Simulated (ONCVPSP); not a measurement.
Sn (Z = 50): ONCV pseudisation with BLYP, fully relativistic reference atom.

| Item | Value |
| --- | --- |
| Element | Sn (Z = 50) |
| Generator | ONCVPSP 4.0.1 |
| Type | optimised norm-conserving Vanderbilt (ONCV) |
| Functional | BLYP |
| Relativity | fully relativistic |
| Frozen core | [Ar] 3d10 4s2 |
| Valence charge | 20 |
| Reference configuration | 4p6 4d10 5s2 (charge +2) |
| Partial waves | 5s: rc 1.95 bohr, ncon 4, nbas 8, qcut 3.7 1/bohr, 2 projectors, debl 1.4 Ha; 4p: rc 1.25 bohr, ncon 3, nbas 6, qcut 9.1 1/bohr, 2 projectors, debl 2.3 Ha; 4d: rc 1.60 bohr, ncon 4, nbas 8, qcut 11.5 1/bohr, 2 projectors, debl 3.3 Ha |
| Local potential | polynomial inside 0.80 bohr (lpopt 5, dvloc0 0 Ha) |
| Core correction | Teter function, fcfact 3.25, rcfact 1.5 |

Open shells are filled in proportion to 2j + 1.

Problem. Is a potential produced?

Solution. No. ONCVPSP 4.0.1 stopped with "ERROR pspot: first pseudo wave function has node, program will stop": the optimised pseudo-wave of the first projector has a node, so the radial equation cannot be inverted for a potential. It happened in the s channel.

Time and hardware: the ONCVPSP run behind this lasted 0.37 s of wall time on one thread (processor not recorded).
